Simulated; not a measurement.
[Mn(C5H4Me)2]+ (C₁₂H₁₄Mn⁺), relaxed as a triplet with UKS PBE-D4/def2-SVP, starting from the GFN2-xTB geometry. Force threshold 0.03 eV/Å.

Start:

```xyz
27

Mn   -0.002   -0.003    0.000
C     1.818   -1.255   -0.410
C     2.348   -1.902   -1.643
C     2.188    0.027    0.097
C     1.640    0.176    1.403
C     0.899   -0.999    1.701
C     0.992   -1.870    0.578
H     1.656   -2.644   -2.035
H     3.280   -2.414   -1.392
H     2.571   -1.169   -2.415
H     2.911    0.691   -0.359
H     1.885    0.965    2.103
H     0.483   -1.259    2.666
H     0.650   -2.896    0.551
C    -1.816    1.257    0.409
C    -2.339    1.913    1.641
C    -0.991    1.864   -0.585
C    -0.906    0.988   -1.704
C    -1.650   -0.183   -1.397
C    -2.193   -0.026   -0.090
H    -2.584    1.182    2.409
H    -3.255    2.449    1.386
H    -1.631    2.636    2.041
H    -0.645    2.889   -0.564
H    -0.493    1.241   -2.672
H    -1.901   -0.975   -2.092
H    -2.917   -0.684    0.371
```

**Question.** Estimate the energy that the relaxation releases and the steps that it takes.

**Answer.** 45.5 kJ/mol, in 4 steps; 22 s on 2 threads of AMD EPYC 7R13 on a shared host and a share (18 GiB) of an NVIDIA H100 80GB HBM3. No frequencies were taken in this run, so the end may be a saddle point.

**Question.** Does the start keep its bonding and symmetry?

**Answer.** By distances, no bond broke or formed. The bond that changes most is Mn1–C6, from 2.17 to 2.08 Å (atoms count from 1). Point group C2 at the start, C2h at the end, both within 0.05 Å; within 0.015 Å the end is C2.

**Question.** Predict the relaxed structure.

**Answer.** 
```xyz
27

Mn   -0.002   -0.003    0.000
C     1.793   -1.233   -0.387
C     2.242   -1.843   -1.674
C     2.134    0.073    0.104
C     1.525    0.261    1.396
C     0.772   -0.931    1.699
C     0.928   -1.837    0.589
H     1.512   -2.577   -2.066
H     3.193   -2.391   -1.495
H     2.446   -1.081   -2.449
H     2.753    0.809   -0.427
H     1.627    1.147    2.036
H     0.195   -1.122    2.613
H     0.459   -2.825    0.496
C    -1.791    1.235    0.387
C    -2.234    1.853    1.672
C    -0.928    1.832   -0.595
C    -0.778    0.921   -1.701
C    -1.533   -0.268   -1.390
C    -2.137   -0.072   -0.097
H    -2.453    1.094    2.447
H    -3.175    2.417    1.490
H    -1.493    2.575    2.066
H    -0.455    2.820   -0.508
H    -0.203    1.106   -2.617
H    -1.639   -1.156   -2.027
H    -2.757   -0.804    0.439
```
Bond lengths: 12 × C–C 1.44 to 1.49 Å; 10 × C–Mn 2.08 to 2.21 Å; 14 × C–H 1.10 to 1.11 Å.
